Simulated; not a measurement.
Reaction (formal exchange of groups at a B–C bond): `CBC(Cl)Br` + `F[SiH2]F` → `CB[SiH](F)F` + `ClCBr`

Isolated molecules relaxed with PBE0-D4/def2-TZVP; ΔE leaves out vibrations. CBS: MP2 limit from def2 TZ/QZ plus the TZ coupled-cluster correction, frozen cores. This one scheme is used for every species. Functionals use def2-TZVPP. B3LYP here is the variant with VWN-RPA as its local correlation; programs differ in this. For Br outer-core shells are correlated without core-valence functions, which leaves a few kJ/mol of doubt a bond. Scalar relativity is left out up to krypton. One conformer a species, not always the lowest. Close contacts that the SMILES don't draw, and that count in the energies: Br···B 2.46 Å in `CBC(Cl)Br`.

```json
{"level": "PBE", "ΔE (eV)": "0.49"}
{"level": "B3LYP", "ΔE (eV)": "0.45"}
{"level": "HF/def2-QZVPP", "ΔE (eV)": "0.36"}
{"level": "MP2/CBS(def2)", "ΔE (eV)": "0.68"}
```

What does CCSD(T)/CBS give? (An estimate is asked.)

The program gave: +0.58 eV. The listed levels differ from it by -0.09, -0.13, -0.22, 0.10 eV.

Largest T1 diagnostic among the species: 0.012.

In def2-TZVPP, CCSD(T) changes the Hartree–Fock value by +0.23 eV (the triples alone add +0.05 eV) and MP2 changes it by +0.33 eV. The D4 term adds +0.07 eV with B3LYP and +0.04 eV with PBE0; it sums over pairs of atoms, weighted by their polarisabilities, and B3LYP, whose exchange is more repulsive, gets the larger term.

CCSD(T)/CBS has its own doubt, a few kJ/mol and more with outer-core shells, so smaller differences from it don't rank the levels.

Wall times of runs on species here (5 to 10 atoms): PBE0-D4/def2-TZVPP single point (4 runs), 0.6 to 4.3 s each; CCSD(T)/def2-QZVPP single point, 11 s; MP2/def2-QZVPP single point (3 runs), 4.7 to 30 s each; CCSD(T)/def2-TZVPP single point (4 runs), 1.7 s to 4.5 min each. They ran on 4 threads of Arm Neoverse V1 or Arm Neoverse V2. The hosts were shared, so the times are rough. The program was a development build.
